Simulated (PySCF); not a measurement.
# 33S chemical shifts

PySCF 2.14.0 with density-fitted response routines calculation with coordinates at the GFN2-xTB level and NMR shieldings at PBE0/pcSseg-1/GIAO; a single conformation, non-relativistic Hamiltonian, averaged over atoms made equivalent by symmetry, fast rotation or ring inversion, in vacuum.

Shieldings were converted by a linear fit to measured shifts: 33S (scatter 33.3 ppm rms vs sulfate, solution or neat liquid). Occasional misses reach two or three times the rms, and more in compound classes unlike the fitted ones.

Question: Give the 33S shifts of `CS[C@@H]1[C@H](F)[S@](=O)[C@H]1C=O`.

Answer: 
```json
{"compound": "[CH3:1][S:2][C@@H:3]1[C@H:4]([F:5])[S@:6](=[O:7])[C@H:8]1[CH:9]=[O:10]", "environment": "S6: sulfoxide sulfur", "δ (ppm)": "82"}
{"compound": "[CH3:1][S:2][C@@H:3]1[C@H:4]([F:5])[S@:6](=[O:7])[C@H:8]1[CH:9]=[O:10]", "environment": "S2: sulfide sulfur", "δ (ppm)": "-303"}
```

Question: Match the shifts 8, -294, -485, -546, -599 ppm to `C[SiH2]C[SiH2]S[SiH2]C`, `C[SiH2]S[Si@@H]1NC[Si@H]1[SiH3]`, `O=S(=O)(Cl)[C@@H](F)CF`, `NP1CCSCC1`, `CN1C[Si@@H](S)[Si@@H]([SiH3])[SiH2]1`.

Answer: 8: O=S(=O)(Cl)[C@@H](F)CF (sulfonyl sulfur); -294: NP1CCSCC1 (sulfide sulfur); -485: C[SiH2]S[Si@@H]1NC[Si@H]1[SiH3] (sulfur bonded to 2 Si); -546: CN1C[Si@@H](S)[Si@@H]([SiH3])[SiH2]1 (sulfur bonded to Si, H); -599: C[SiH2]C[SiH2]S[SiH2]C (sulfur bonded to 2 Si).

Run times: 6 timed runs behind this (PBE0/pcSseg-1 NMR shielding; inputs of 11 to 21 atoms) needed 22 s to 1.9 min of wall time each (median 92 s), on one thread of various Arm Neoverse and Intel Xeon processors. The hosts were shared with other jobs.
